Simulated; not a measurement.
One start relaxed at several levels (unnamed code in def2-SVP; PBE unrestricted, r2SCAN unrestricted, PBE0 unrestricted): disilicic acid, multiplicity 1.

```xyz
15

O      2.8070     0.3974     0.6596
Si     1.4669    -0.4374     0.3621
O      1.6613    -1.3519    -1.0279
O      1.1354    -1.3492     1.5855
O      0.2740     0.6465     0.0173
Si    -1.2963     0.5228    -0.3043
O     -1.7445     1.8173    -1.1462
O     -1.4820    -0.8908    -1.0911
O     -2.2549     0.4399     1.1019
H      3.1491     0.9826    -0.0171
H      0.8772    -1.7838    -1.3298
H      1.1537    -0.9771     2.4809
H     -1.1802     2.1066    -1.8798
H     -2.2943    -1.2906    -1.0088
H     -2.2725     1.1678     1.5978
```
Charge 0, spin multiplicity 1.

Bonds are judged by distance (1.2 times the sum of covalent radii, 1.32 for bridging hydrogen, 1.5 where pieces are held stiffly; atoms across a flat four-ring of two O, N, S or halogen bridges, and doubly bridged s-block atoms, are not joined).

```csv
level,first stationary point,lowering from it (kcal/mol),final structure,point group,O–Si bonds (Å),O–H bonds (Å),lowest mode (cm⁻¹),"rough cost (core-s, shared machine)"
PBE,minimum,0.0,same bonds,C1,1.653 to 1.684,0.973 to 0.986,27,1000
r2SCAN,minimum,0.0,same bonds,C1,1.639 to 1.666,0.964 to 0.975,27,2000
PBE0,minimum,0.0,same bonds,C1,[?],[?],28,2000
```

Task: Estimate the withheld PBE0 entries.

Result: 
- PBE0, O–Si bonds (Å): 1.637 to 1.664
- PBE0, O–H bonds (Å): 0.961 to 0.972

No other multiplicity that converged ends lower. At the end point <S²> = 0.00.
